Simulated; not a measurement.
Reactions of C3H9AlO (`[CH3][Al]([CH3])[CH2]O`).

Gas-phase electronic energies from the program, PBE0-D4/def2-TZVP geometries. CCSD(T)/CBS adds triple-zeta CCSD(T) − MP2 to the extrapolated MP2 energy (def2 sets, frozen cores). This one scheme is used for every species. DFT in def2-TZVPP. def2 core potentials past Kr. For As, Ga, I, Sn outer-core shells are correlated without core-valence functions, which leaves a few kJ/mol of doubt a bond. Scalar relativity is left out up to krypton. Each species was taken in one conformer, which may not be the lowest. Close contacts that the SMILES don't draw, and that count in the energies: S···Al 2.52 Å in `[CH3][Al]([CH3])[CH2]S`; O···Ga 2.46 Å in `[CH3][GaH][BH]CO`.

```csv
reaction,PBE0-D4 (eV),CCSD(T)/CBS(def2) (eV)
`[CH3][Al]([CH3])[CH2]O` + `B[AsH2]` → `B[AsH]CO` + `[CH3][AlH][CH3]`,0.13,0.12
`[CH3][Al]([CH3])[CH2]O` + `O=COCI` → `[CH3][Al]([I])[CH2]O` + `CCOC=O`,-1.97,-1.95
`[CH3][Al]([CH3])[CH2]O` + `[SnH4]` → `[CH3][Al]([CH3])[SnH3]` + CH₃OH,-0.78,-0.80
`[CH3][Al]([CH3])[CH2]O` + `BN` → `BNCO` + `[CH3][AlH][CH3]`,0.12,0.13
`[CH3][Al]([CH3])[CH2]O` + `F[SiH2]CS` → `[CH3][Al]([CH3])[CH2]S` + `OC[SiH2]F`,-0.31,-0.27
`[CH3][Al]([CH3])[CH2]O` + `[BH2][GaH][CH3]` → `[CH3][AlH][CH3]` + `[CH3][GaH][BH]CO`,-0.47,-0.45
`[CH3][Al]([CH3])[CH2]O` + `N=C=O` → `[CH3][Al]([CH3])[N]=C=O` + CH₃OH,-1.84,-1.91
`[CH3][Al]([CH3])[CH2]O` + H₂O → `[CH3][Al]([CH3])[OH]` + CH₃OH,-1.68,-1.74
`[CH3][Al]([CH3])[CH2]O` + H–F → `[CH3][Al]([CH3])[F]` + CH₃OH,-2.22,-2.30
`[CH3][Al]([CH3])[CH2]O` + H–F → `[CH3][Al]([CH3])[CH2]F` + H₂O,-0.07,-0.07
```

Largest T1 diagnostic: 0.018, for `N=C=O`.

Wall times of runs on species here (2 to 14 atoms): PBE0-D4/def2-TZVPP single point (24 runs), 0.15 to 6.5 s each on 2 to 4 threads, plus one NVIDIA H100 GPU for one of the runs; PBE0-D4/def2-TZVP vibrational analysis (20 runs), 0.8 s to 4.7 min each on 2 to 4 threads. They ran on various AMD EPYC, Arm Neoverse and Intel Xeon processors (where recorded). Some hosts and some GPUs were shared, so the times are rough. The program was a development build.
